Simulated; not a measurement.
Species: Fl1.25+. Configuration: [Rn] 5f14 6d10 7s2 7p(up 0.75, down 0) (fractional occupations, a model configuration). All-electron calculation, scalar-relativistic Kohn-Sham, LDA (Slater exchange, Perdew-Wang correlation), spin-polarised, spherical densities, finite nucleus; Fermi nuclear charge, rms radius 6.1 fm (estimated from 0.836 A^(1/3) + 0.57 fm). Program: a radial shooting solver on a logarithmic mesh with Libxc functionals. Some entries of the table are withheld. Estimate them.

orbital,occ.,eigenvalue (eV),<1/r> (bohr^-1)
1s up,1,-201690.8,196.1
1s down,1,-201690.8,196.1
2s up,1,-41441.05,46.29
2s down,1,-41441.05,46.29
2p up,3,-30736.30,32.16
2p down,3,-30736.29,32.16
3s up,1,-11164.25,16.40
3s down,1,-11164.25,16.40
3p up,3,-8316.434,12.60
3p down,3,-8316.430,12.60
3d up,5,-6649.847,11.29
3d down,5,-6649.844,11.29
4s up,1,-3225.085,7.155
4s down,1,-3225.080,7.155
4p up,3,-2304.377,5.738
4p down,3,-2304.373,5.738
4d up,5,-1671.298,5.120
4d down,5,-1671.293,5.120
4f up,7,-1092.070,4.754
4f down,7,-1092.066,4.754
5s up,1,-860.4171,3.403
5s down,1,-860.4096,3.403
5p up,3,-551.5419,2.753
5p down,3,-551.5339,2.753
5d up,5,-319.2027,2.353
5d down,5,-319.1927,2.353
6s up,1,-172.2308,1.563
6s down,1,-172.2114,1.563
5f up,7,-107.9140,1.926
5f down,7,-107.9008,1.926
6p up,3,-87.1705,(1)
6p down,3,-87.1476,(2)
6d up,5,-26.6662,0.8418
6d down,5,-26.5588,0.8444
7s up,1,-24.8440,(3)
7s down,1,-24.5447,(4)
7p up,0.75,-11.3860,0.3993
7p down,0,-10.9027,0.4000

Answer. 
(1) 6p up <1/r> (bohr^-1): 1.198
(2) 6p down <1/r> (bohr^-1): 1.198
(3) 7s up <1/r> (bohr^-1): 0.6005
(4) 7s down <1/r> (bohr^-1): 0.6039

Timing: the calculation behind this needed 0.37 s on one thread (processor not recorded).
